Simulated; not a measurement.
The input (input.yaml):

```yaml
crystal:
  lattice:
    - [5.048742, 0.0, 0.0]
    - [0.0, 5.048742, 0.0]
    - [0.0, 0.0, 17.1647]
  atoms:
    - { symbol: H, position: [0.4277868, 0.0, 0.0582591] }
    - { symbol: H, position: [0.0722132, 0.0, 0.0582591] }
    - { symbol: H, position: [0.9277868, 0.0, 0.0582591] }
    - { symbol: H, position: [0.5722132, 0.0, 0.0582591] }
    - { symbol: H, position: [0.4277868, 0.5, 0.0582591] }
    - { symbol: H, position: [0.0722132, 0.5, 0.0582591] }
    - { symbol: H, position: [0.9277868, 0.5, 0.0582591] }
    - { symbol: H, position: [0.5722132, 0.5, 0.0582591] }
    - { symbol: C, position: [0.25, 0.0, 0.0952362] }
    - { symbol: C, position: [0.75, 0.0, 0.0952362] }
    - { symbol: C, position: [0.25, 0.5, 0.0952362] }
    - { symbol: C, position: [0.75, 0.5, 0.0952362] }
    - { symbol: C, position: [0.25, 0.25, 0.1472324] }
    - { symbol: C, position: [0.75, 0.25, 0.1472324] }
    - { symbol: C, position: [0.25, 0.75, 0.1472324] }
    - { symbol: C, position: [0.75, 0.75, 0.1472324] }
    - { symbol: C, position: [0.0, 0.25, 0.1992286] }
    - { symbol: C, position: [0.5, 0.25, 0.1992286] }
    - { symbol: C, position: [0.0, 0.75, 0.1992286] }
    - { symbol: C, position: [0.5, 0.75, 0.1992286] }
    - { symbol: C, position: [0.0, 0.0, 0.2512249] }
    - { symbol: C, position: [0.5, 0.0, 0.2512249] }
    - { symbol: C, position: [0.0, 0.5, 0.2512249] }
    - { symbol: C, position: [0.5, 0.5, 0.2512249] }
    - { symbol: C, position: [0.25, 0.0969069, 0.3008908] }
    - { symbol: C, position: [0.75, 0.0969069, 0.3008908] }
    - { symbol: C, position: [0.25, 0.4030931, 0.2799175] }
    - { symbol: C, position: [0.75, 0.4030931, 0.2799175] }
    - { symbol: Si, position: [0.0937424, 0.4591892, 0.4366345] }
    - { symbol: F, position: [0.2235985, 0.7200284, 0.4063701] }
    - { symbol: F, position: [-0.1968271, 0.4412756, 0.4063701] }
    - { symbol: F, position: [0.2545934, 0.2165404, 0.4063701] }
    - { symbol: F, position: [0.0937424, 0.4591892, 0.5275187] }
basis:
  ecutwfc: 420.0
kpoints:
  mp_grid: { grid: [2, 2, 1] }
hamiltonian:
  xc: pbesol
  pseudopotentials: { kind: paw, paw: { folder: soft_1 } }
scf:
  occupations: { method: gaussian, width: 0.05 }
  lower_state_search: "off"
relax:
  f_tol: 0.03
  max_steps: 60
  adjacent_minimum: "off"
  constraints: [{ sites: [0, 1, 2, 3, 4, 5, 6, 7, 8, 9, 10, 11, 12, 13, 14, 15] }]
```

Command:

```bash
$ dft run input.yaml --threads 1 --pin off --max-ram 3072MiB --backend cpu --events-out ev --progress --plain --runs-dir out
```

Hardware: 1 thread of Arm Neoverse V1 (shared host).

**Question.** Roughly how long does this run take, and how much memory?

**Answer.** 4.1 min, with a peak of 0.65 GiB, for 27 ionic steps.
